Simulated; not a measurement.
The numbers below are computed, except where a source is named.
Np, 93 electrons, occupied as [Rn] 5f4 6d1 7s2. Level of theory: Dirac Kohn-Sham, PBE, spin-unpolarised, spherical densities, finite nucleus; open shells fill j = l - 1/2 first; Fermi nuclear charge, rms radius 5.7436 fm (a radial shooting solver on a logarithmic mesh with Libxc functionals).

Normalised radial functions P(r) = r R(r) (large component), r in bohr:

| r | 6p3/2 | 5f7/2 | 6d5/2 |
|---|---|---|---|
| 0.0007405 | 0.0007 | 0.0000 | 0.0000 |
| 0.001197 | 0.0017 | 0.0000 | 0.0000 |
| 0.001934 | 0.0041 | 0.0000 | 0.0000 |
| 0.003125 | 0.0095 | 0.0000 | 0.0001 |
| 0.005051 | 0.0214 | 0.0000 | 0.0004 |
| 0.008228 | 0.0458 | 0.0001 | 0.0014 |
| 0.0133 | 0.0876 | 0.0003 | 0.0047 |
| 0.02149 | 0.1397 | 0.0017 | 0.0150 |
| 0.03473 | 0.1544 | 0.0086 | 0.0410 |
| 0.05612 | 0.0396 | 0.0370 | 0.0867 |
| 0.0907 | -0.1793 | 0.1268 | 0.1130 |
| 0.1466 | -0.1294 | 0.3079 | 0.0207 |
| 0.2369 | 0.2680 | 0.4348 | -0.1470 |
| 0.3828 | 0.0454 | 0.1507 | -0.0482 |
| 0.6186 | -0.4578 | -0.5152 | 0.2364 |
| 0.9998 | 0.2369 | -0.8826 | 0.0616 |
| 1.629 | 0.8693 | -0.6754 | -0.4219 |
| 2.632 | 0.4776 | -0.3171 | -0.5729 |
| 4.254 | 0.0860 | -0.1026 | -0.4028 |
| 6.874 | 0.0038 | -0.0207 | -0.1631 |
| 11.11 | 0.0000 | -0.0019 | -0.0316 |

6p3/2: eigenvalue -21.393 eV, 4 radial nodes at r = 0.0614, 0.172, 0.395, 0.896 bohr, <r> = 1.86 bohr, 90 % of the charge inside 2.69 bohr. 5f7/2 (empty): eigenvalue -3.354 eV, 1 radial node at r = 0.432 bohr, <r> = 1.46 bohr, 90 % of the charge inside 2.40 bohr. 6d5/2 (empty): eigenvalue -1.969 eV, 3 radial nodes at r = 0.155, 0.413, 1.07 bohr, <r> = 3.40 bohr, 90 % of the charge inside 5.47 bohr.

Time and hardware: the run behind this needed 3.6 s on one thread (processor not recorded).
